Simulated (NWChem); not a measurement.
```tsv
	SMILES	formula	geometry optimised at
A	[CH3][Ge][F]	CH3FGe, singlet	PBE0/def2-SVP
B	[CH3][Ge][Cl]	CH3ClGe, singlet	PBE0/def2-SVP
C	[Cl][In]([Cl])[SeH]	InHSeCl2	PBE0/def2-SVP
D	ClB(Cl)[SeH]	BHSeCl2	PBE0/def2-SVP
```

Rank by lowest singlet excitation energy, lowest first, as NWChem gives it at B3LYP/def2-SVPD, TDA; def2 core potentials past Kr. Flexible species stand in one conformer each, which need not be the lowest.

B (2.96 eV), A (3.23 eV), C (3.64 eV), D (5.49 eV)
